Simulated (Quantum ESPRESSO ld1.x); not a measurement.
Lu V, configuration [Kr] 4d10 4f13 5s1.75 5p6 6p0.25 (fractional occupations, a model configuration).

All-electron calculation, Dirac Kohn-Sham, LDA (Slater exchange, Perdew-Zunger correlation), spin-unpolarised, spherical densities, point nucleus; open shells are shared between the two j in proportion to 2j + 1. Program: ld1.x of Quantum ESPRESSO 7.5.

Energy parts (hartree):
total: -14568.27
kinetic: 16239.50
electron-nucleus: -36116.48
Hartree: 5600.17
exchange-correlation: -291.46

Orbitals (lengths in bohr, moments of r in powers of bohr):
[
 {"orbital": "1s1/2", "occ.": "2", "eigenvalue (hartree)": "-2321.12", "<r>": "0.01933"},
 {"orbital": "2s1/2", "occ.": "2", "eigenvalue (hartree)": "-396.489", "<r>": "0.08128"},
 {"orbital": "2p1/2", "occ.": "2", "eigenvalue (hartree)": "-378.620", "<r>": "0.06743"},
 {"orbital": "2p3/2", "occ.": "4", "eigenvalue (hartree)": "-337.596", "<r>": "0.07504"},
 {"orbital": "3s1/2", "occ.": "2", "eigenvalue (hartree)": "-91.3202", "<r>": "0.2123"},
 {"orbital": "3p1/2", "occ.": "2", "eigenvalue (hartree)": "-83.4042", "<r>": "0.2021"},
 {"orbital": "3p3/2", "occ.": "4", "eigenvalue (hartree)": "-74.6573", "<r>": "0.2164"},
 {"orbital": "3d3/2", "occ.": "4", "eigenvalue (hartree)": "-61.1825", "<r>": "0.1899"},
 {"orbital": "3d5/2", "occ.": "6", "eigenvalue (hartree)": "-59.2715", "<r>": "0.1943"},
 {"orbital": "4s1/2", "occ.": "2", "eigenvalue (hartree)": "-19.6794", "<r>": "0.4777"},
 {"orbital": "4p1/2", "occ.": "2", "eigenvalue (hartree)": "-16.4565", "<r>": "0.4845"},
 {"orbital": "4p3/2", "occ.": "4", "eigenvalue (hartree)": "-14.4521", "<r>": "0.5172"},
 {"orbital": "4d3/2", "occ.": "4", "eigenvalue (hartree)": "-9.14297", "<r>": "0.5393"},
 {"orbital": "4d5/2", "occ.": "6", "eigenvalue (hartree)": "-8.77580", "<r>": "0.5507"},
 {"orbital": "5s1/2", "occ.": "1.75", "eigenvalue (hartree)": "-3.96406", "<r>": "1.140"},
 {"orbital": "5p1/2", "occ.": "2", "eigenvalue (hartree)": "-3.02812", "<r>": "1.253"},
 {"orbital": "5p3/2", "occ.": "4", "eigenvalue (hartree)": "-2.73802", "<r>": "1.345"},
 {"orbital": "4f5/2", "occ.": "5.57143", "eigenvalue (hartree)": "-2.24386", "<r>": "0.6747"},
 {"orbital": "4f7/2", "occ.": "7.42857", "eigenvalue (hartree)": "-2.18432", "<r>": "0.6854"},
 {"orbital": "6p1/2", "occ.": "0.0833333", "eigenvalue (hartree)": "-1.07375", "<r>": "2.949"},
 {"orbital": "6p3/2", "occ.": "0.166667", "eigenvalue (hartree)": "-1.01640", "<r>": "3.105"}
]

The highest occupied level is 6p3/2 at -27.658 eV. Summed over all electrons, <r^2> = 31.16 bohr^2, which gives a Langevin (diamagnetic) susceptibility term of -24.7 x 10^-6 cm^3/mol.

Time and hardware: the calculation behind this took 1.1 s (wall time) on one thread (processor not recorded).
